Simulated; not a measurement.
Reactions of H₄SSn (`[SH][SnH3]`).

Calculated with an electronic-structure code (gas phase, PBE0-D4/def2-TZVP geometries, no zero-point term in ΔE). CBS: MP2 limit from def2 TZ/QZ plus the TZ coupled-cluster correction, frozen cores. This one scheme is used for every species, atoms too. Functionals use def2-TZVPP. B3LYP here is the variant with VWN-RPA as its local correlation; programs differ in this. Open shells (•) are unrestricted, without spin–orbit coupling. Spin–orbit coupling would lower the free atoms: a little for S; strongly for Sn. Elements past krypton have def2 core potentials. For Ge, Sn outer-core shells are correlated without core-valence functions, so the limit isn't a true one: a few kJ/mol of doubt a bond, and 10 to 20 or more in all where bonds break to atoms. Scalar relativity is left out up to krypton. Each species was taken in one conformer, which may not be the lowest.

| reaction | CCSD(T)/CBS(def2) (eV) |
| --- | --- |
| `[SH][SnH3]` + `CC([SiH3])C=N` → `C[CH]([SiH3])[SnH3]` + `N=CS` | 0.77 |
| `[SH][SnH3]` → `[SH]`• + `[SnH3]`• | ? |
| `[SH][SnH3]` + `C[O][Ge]([CH3])([NH2])[F]` → `C[O][SnH2][SH]` + `[CH3][GeH]([NH2])[F]` | 0.27 |
| `[SH][SnH3]` + `C=C[O][AlH2]` → `C=C[O][AlH][SnH3]` + H₂S | 0.12 |
| `[SH][SnH3]` + CH₃SH → `C[S][SnH3]` + H₂S | 0.02 |
| `[SH][SnH3]` + `FC[SiH3]` → `F[CH]([SiH3])[SnH3]` + H₂S | ? |
| `[SH][SnH3]` + `CCCSCC` → `C[CH2][SnH3]` + `CCSCS` | 1.06 |
| `[SH][SnH3]` + `N[SiH](O)F` → `N[SiH](F)[O][SnH3]` + H₂S | 0.19 |
| `[SH][SnH3]` + `N[SiH2]CCl` → `Cl[CH2][SnH3]` + `N[SiH2]S` | ? |
| `[SH][SnH3]` → 4 H• + S• + Sn• | 15.11 |

Q: Fill in the missing values. (An estimate is asked.)

A: Computed: `[SH][SnH3]` → `[SH]`• + `[SnH3]`•: +3.40 eV; `[SH][SnH3]` + `FC[SiH3]` → `F[CH]([SiH3])[SnH3]` + H₂S: +0.87 eV; `[SH][SnH3]` + `N[SiH2]CCl` → `Cl[CH2][SnH3]` + `N[SiH2]S`: +0.19 eV.

Largest T1 diagnostic: 0.015, for `[SnH3]`•.

Wall times of runs on species here (2 to 18 atoms): PBE0-D4/def2-TZVPP single point (24 runs), 0.25 to 7.5 s each on 2 to 4 threads, plus one NVIDIA H100 GPU for 4 of the runs; PBE0-D4/def2-TZVP vibrational analysis (15 runs), 2.9 s to 6.5 min each on 2 to 4 threads. They ran on various AMD EPYC, Arm Neoverse and Intel Xeon processors (where recorded). Some hosts and some GPUs were shared with other jobs. The program was a development build.
